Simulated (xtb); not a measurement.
C₅H₅In, triplet, at the geometry of the source list (GFN-xTB shapes and energies of metal compounds can be far from the true ones) (the spin is typed, not shown lowest); GFN0-xTB (xtb).

Input for xtb:
```
$ xtb mol.xyz --gfn 0 --uhf 2 --json

# file mol.xyz
11

In     1.50180000     0.15170000    -1.54640000
C      0.36990000    -1.04090000     0.48350000
C     -0.63820000    -0.90110000    -0.48390000
C     -0.91920000     0.46900000    -0.62320000
C     -0.08390000     1.17480000     0.25720000
C      0.71380000     0.24120000     0.94120000
H      0.72700000    -1.97450000     0.89300000
H     -1.19070000    -1.70740000    -0.94410000
H     -1.72360000     0.89110000    -1.20750000
H     -0.13520000     2.23310000     0.46670000
H      1.37820000     0.46310000     1.76370000
```

The log (banner, timings and long lists left out):

```
   ID    Z sym.   atoms
    1   49 In     1
    2    6 C      2-6
    3    1 H      7-11

           -------------------------------------------------
          |                Calculation Setup                |
           -------------------------------------------------

           -------------------------------------------------
          |                 G F N 0 - x T B                 |
           -------------------------------------------------

          ...................................................
          :                      SETUP                      :
          :.................................................:
          :  # basis functions                  40          :
          :  # atomic orbitals                  39          :
          :  # shells                           23          :
          :  # electrons                        28          :
          :  electronic temp.          300.0000000     K    :
          :  accuracy                    1.0000000          :
          :  -> integral cutoff          0.2500000E+02      :
          :  -> integral neglect         0.1000000E-07      :
          ...................................................

         :::::::::::::::::::::::::::::::::::::::::::::::::::::
         ::                     SUMMARY                     ::
         :::::::::::::::::::::::::::::::::::::::::::::::::::::
         :: total energy             -14.399141419405 Eh    ::
         :: gradient norm              0.131625460565 Eh/a0 ::
         :: HOMO-LUMO gap              0.005579427656 eV    ::
         ::.................................................::
         :: H0 energy                -14.619502114833 Eh    ::
         :: repulsion energy           0.248875766154 Eh    ::
         :: electrostat energy        -0.025329342067 Eh    ::
         :: -> Gsolv                   0.000000000000 Eh    ::
         ::    -> Gsasa                0.000000000000 Eh    ::
         ::    -> Gshift               0.000000000000 Eh    ::
         :: dispersion energy         -0.003185728660 Eh    ::
         :: short-range corr.          0.000000000000 Eh    ::
         :: add. restraining           0.000000000000 Eh    ::
         :: total charge              -0.000000000000 e     ::
         :::::::::::::::::::::::::::::::::::::::::::::::::::::

           -------------------------------------------------
          |                Property Printout                |
[...]
                  HL-Gap            0.0002050 Eh            0.0056 eV
             Fermi-level            0.0000000 Eh            0.0000 eV

     #   Z          covCN         q      C6AA      α(0)
     1  49 In       2.817     0.254   281.618    31.557
     2   6 C        3.592    -0.104    25.773     7.425
     3   6 C        3.595    -0.104    25.755     7.420
     4   6 C        3.595    -0.104    25.756     7.420
     5   6 C        3.595    -0.104    25.756     7.420
     6   6 C        3.595    -0.104    25.756     7.420
     7   1 H        0.926     0.053     2.280     2.361
     8   1 H        0.926     0.053     2.281     2.362
     9   1 H        0.926     0.053     2.280     2.361
    10   1 H        0.926     0.053     2.280     2.361
    11   1 H        0.926     0.053     2.281     2.362

 Mol. C6AA /au·bohr⁶  :       2445.294808
 Mol. C8AA /au·bohr⁸  :     133009.307616
 Mol. α(0) /au        :         80.470142

Wiberg/Mayer (AO) data.
largest (>0.10) Wiberg bond orders for each atom

 ---------------------------------------------------------------------------
     #   Z sym  total        # sym  WBO       # sym  WBO       # sym  WBO
 ---------------------------------------------------------------------------
     1  49 In   0.445
     2   6 C    3.468 --     6 C    1.191     3 C    1.190     7 H    0.964
     3   6 C    3.450 --     2 C    1.190     4 C    1.168     8 H    0.964
     4   6 C    3.445 --     5 C    1.188     3 C    1.168     9 H    0.964
     5   6 C    3.444 --     4 C    1.188     6 C    1.167    10 H    0.964
     6   6 C    3.449 --     2 C    1.191     5 C    1.167    11 H    0.964
     7   1 H    0.985 --     2 C    0.964
     8   1 H    0.985 --     3 C    0.964
     9   1 H    0.985 --     4 C    0.964
    10   1 H    0.985 --     5 C    0.964
    11   1 H    0.985 --     6 C    0.964
 ---------------------------------------------------------------------------

Topologies differ in total number of bonds
Writing topology from bond orders to xtbtopo.mol

 dipole moment from electron density (au)
     X       Y       Z
   1.6506   0.1125  -1.6617  total (Debye):    5.960

           -------------------------------------------------
          | TOTAL ENERGY              -14.399141419405 Eh   |
          | GRADIENT NORM               0.131625460565 Eh/α |
          | HOMO-LUMO GAP               0.005579427656 eV   |
           -------------------------------------------------

normal termination of xtb
```
